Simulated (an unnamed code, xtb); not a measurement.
One start relaxed at several levels (xtb for GFN2-xTB, else the unnamed code in def2-TZVP with def2 ECPs; no orbitals frozen; the unnamed code runs restricted): HgH2, start shape: bent 150.

```xyz
3

Hg    -0.0894    -0.1895    -0.1995
H     -0.0408     1.2859    -0.9937
H      0.1301    -1.0965     1.1931
```
Charge 0, spin multiplicity 1.

Bonds are judged by distance (1.2 times the sum of covalent radii, 1.32 for bridging hydrogen, 1.5 where pieces are held stiffly; atoms across a flat four-ring of two O, N, S or halogen bridges, and doubly bridged s-block atoms, are not joined).

```
level     first stationary point  lowering from it (kcal/mol)     final structure  point group  Hg–H bonds (Å)  lowest mode (cm⁻¹)  rough cost (core-s, shared machine)
--------  ----------------------  ---------------------------  ------------------  -----------  --------------  ------------------  -----------------------------------
GFN2-xTB                 minimum                          0.0  same bonds, linear          D∞h           1.734                 563                                    -
HF                       minimum                          0.0  same bonds, linear          D∞h           1.662                 793                                    9
MP2                      minimum                          0.0  same bonds, linear          D∞h           1.618                 844                                   10
CCSD(T)                  minimum                          0.0  same bonds, linear          D∞h           1.638                 796                                   70
```

Spin–orbit coupling is left out, which matters for heavy atoms.
CCSD(T): Frozen orbitals beyond the core potentials: 0.
